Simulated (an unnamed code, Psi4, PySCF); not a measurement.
Species: C$_{2}$H$_{3}$F$_{2}$, net charge 0, doublet state. SMILES: C(F)([CH2])F
Geometry: optimised at B3LYP-D3(BJ)/def2-TZVP (unnamed code).

Property: atomisation energy, in kcal/mol. Terms: dispersion terms only where a functional's name holds one; LANL2DZ all-electron up to Ne; non-relativistic; no spin-orbit coupling; six Cartesian d functions in 6-31G* and its kin unless marked 5d; atomisation electronic, to ground-state atoms; open shells spin-unrestricted; 6-311+G** with 5d; valence correlation only. Basis-set limits of correlation are two-point, X^-3; Hartree-Fock from the larger set (for Q and 5 zeta extrapolated as (X+1)exp(-9√X)). First-principles rows: single points at B3LYP-D3(BJ) geometries (unnamed code).

Coupled cluster (unnamed code) is a level with limits of its own, used here on species with T1 under 0.025 (0.045 for open shells) and stable references: CCSD(T)/CBS(cc-pVQZ,cc-pV5Z).

Value to compare with, CCSD(T)/CBS(cc-pVQZ,cc-pV5Z) (unnamed code): 624.9 kcal/mol.

| level | program | atomisation energy (kcal/mol) | difference |
|---|---|---|---|
| PBE/3-21G | unnamed code | 638.8 | 13.9 |
| PBE/LANL2DZ | unnamed code | 613.0 | -11.9 |
| PBE/6-311+G** | unnamed code | 641.6 | 16.7 |
| BLYP/6-31G* | unnamed code | 631.6 | 6.7 |
| BP86/def2-SVP | PySCF | 657.2 | 32.3 |
| B3LYP/STO-3G | unnamed code | 686.1 | 61.2 |
| B3LYP/3-21G | unnamed code | 607.9 | -17.0 |
| B3LYP/LANL2DZ | unnamed code | 583.7 | -41.2 |
| B3LYP/def2-SVP | unnamed code | 631.5 | 6.6 |
| B3LYP/cc-pVDZ | unnamed code | 615.4 | -9.5 |
| M06-2X/6-31G* (5d) | PySCF | 629.5 | 4.6 |
| wB97X-D/6-311+G** | Psi4 | 619.2 | -5.7 |
| MP2/6-31G* | unnamed code | 591.8 | -33.1 |
| PBE/def2-TZVPD | unnamed code | 647.1 | 22.2 |
| B3LYP/def2-TZVPD | unnamed code | 623.0 | -1.9 |
| B3LYP-D3(BJ)/def2-TZVPD | unnamed code + dftd3 | 626.3 | 1.4 |

Among the 13 habitual levels, B3LYP/STO-3G lies farthest from CCSD(T)/CBS(cc-pVQZ,cc-pV5Z) (unnamed code) (61.2 kcal/mol) and M06-2X/6-31G* (5d) nearest (4.6); 7 of 13 lie above it, and their mean absolute difference is 20.0 kcal/mol, the median 13.9. One case shows no general order.

The levels are drawn from those run, B3LYP/6-31G* more often than the rest, none by its result; left out are runs that failed, that the program found above a lower state of the same kind, or whose <S^2> lies over 0.5 above the pure value.
